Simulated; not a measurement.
Reactions of BH$_{6}$NOSi, SMILES `NB[SiH2]O`.

Computed with an electronic-structure code on PBE0-D4/def2-TZVP structures; ΔE is electronic, products minus reactants. CCSD(T)/CBS adds triple-zeta CCSD(T) − MP2 to the extrapolated MP2 energy (def2 sets, frozen cores). This one scheme is used for every species. For Ge outer-core shells are correlated without core-valence functions, which leaves a few kJ/mol of doubt a bond. Scalar relativity is left out up to krypton. Each species was taken in one conformer, which may not be the lowest.

Question: Order these by ΔE at CCSD(T)/CBS, lowest first. (Estimate.)
A. `NB[SiH2]O` + `BCC=N` → `BC[SiH2]O` + `N=CBN`
B. `NB[SiH2]O` + `C[BH][ZnH]` → `O[SiH2][BH][ZnH]` + `CBN`
C. `NB[SiH2]O` + dimethylamine → `CN(C)BN` + silanol
D. `NB[SiH2]O` + `N[Si](O)(O)O` → `O[SiH2]N[Si](O)(O)O` + `BN`
E. `NB[SiH2]O` + `F[CH2][GeH3]` → `NBF` + `O[SiH2][CH2][GeH3]`
F. `NB[SiH2]O` + SiH₄ → `NB[SiH2][SiH3]` + H₂O
G. `NB[SiH2]O` → `BN[SiH2]O`

Answer: E (-67.9 kcal/mol), C (-29.3 kcal/mol), D (-26.0 kcal/mol), G (-20.6 kcal/mol), A (-16.3 kcal/mol), B (-5.0 kcal/mol), F (+16.0 kcal/mol).

Largest T1 diagnostic: 0.014, for `O[SiH2][BH][ZnH]`.

Wall times of runs on species here: PBE0-D4/def2-TZVP vibrational analysis (17 runs), 0.8 s to 4.9 min each. They ran on 2 to 4 threads of various AMD EPYC and Arm Neoverse processors (where recorded). Some shared hosts; development build.
